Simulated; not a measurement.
Values are calculated unless marked as measured or tabulated.
Species: Pr IV. Configuration: [Kr] 4d10 4f2 5s2 5p5.5 6s0.5 (fractional occupations, a model configuration). Level of theory: scalar-relativistic Kohn-Sham, revPBE, spin-polarised, spherical densities, finite nucleus; open shells are filled with parallel spins first (spin-orbit coupling, left out, can overturn this in heavy ions); Fermi nuclear charge, rms radius 4.8919 fm (a radial shooting solver on a logarithmic mesh with Libxc functionals).

Local quantities along the radius. ELF = 1/(1 + alpha^2) is the electron localisation function; alpha = (tau - tau_W)/tau_unif compares the Pauli kinetic energy density with that of the uniform gas (summed over spins). tau is taken from the large components.

```
   r/bohr * ELF (the largest magnitude, 0.999, reaches the edge; | marks zero)
0.0009883 |                                                      *
 0.001329 |                                                      *
 0.001786 |                                                      *
 0.002421 |                                                      *
 0.003255 |                                                      *
 0.004377 |                                                      *
 0.005884 |                                                      *
 0.007975 |                                                      *
  0.01072 |                                                     *
  0.01441 |                                                    *
  0.01954 |                                            *
  0.02627 |                           *
  0.03531 |                 *
  0.04786 |                         *
  0.06434 |                                      *
  0.08651 |                                      *
   0.1163 |                     *
   0.1576 |                     *
   0.2119 |                                      *
   0.2849 |                                    *
   0.3862 |          *
   0.5192 |                                *
    0.698 |                                       *
    0.946 |                   *
    1.272 |                     *
     1.71 |                                      *
    2.299 |                       *
    3.116 |      *
    4.189 |                      *
    5.632 |                                               *
    7.633 |                                                   *
```

On this mesh the ELF has minima near r = 0.035, 0.14, 0.39, 1.1, 3.1 bohr, which separate the shells, and maxima near 0.075 (0.75), 0.25 (0.75), 0.60 (0.74), 1.7 (0.71).

The run behind this needed 0.32 s of wall time on one thread of Arm Neoverse N1. The host was shared with other jobs.
